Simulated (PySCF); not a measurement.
Al(H)3(OMe2) (C₂H₉AlO), SMILES COC.[AlH3] (of its parts, which are bonded in the computed structure), neutral, multiplicity 1. Geometry optimised at PBE0-D3(BJ)/def2-SVP.

Method: PBE0-D3(BJ)/def2-SVP run with PySCF 2.14.0.

Harmonic wavenumbers (cm⁻¹): 80, 103, 192, 219, 239, 305, 468, 516, 521, 767, 772, 779, 964, 1121, 1161, 1201, 1207, 1280, 1439, 1460, 1462, 1465, 1474, 1491, 1853, 1872, 1883, 3047, 3052, 3147, 3152, 3201, 3201. Rotational constants (GHz): 8.371, 3.875, 2.886; symmetry number 1.

Work out the zero-point energy and the ideal-gas rigid-rotor harmonic-oscillator thermochemistry at 298.15 K and 1 atm.

ZPE = ½ Σ hcν = ½ × 45095 cm⁻¹ = 269.73 kJ/mol. H − E(el) = 291.77 kJ/mol. Entropy in J/(mol K): translation 162.77, rotation 107.29, vibration 74.19, total 344.25. G − E(el) = 189.13 kJ/mol. Cp = 112.29 J/(mol K). Modes under 150 cm⁻¹ make the vibrational entropy uncertain.
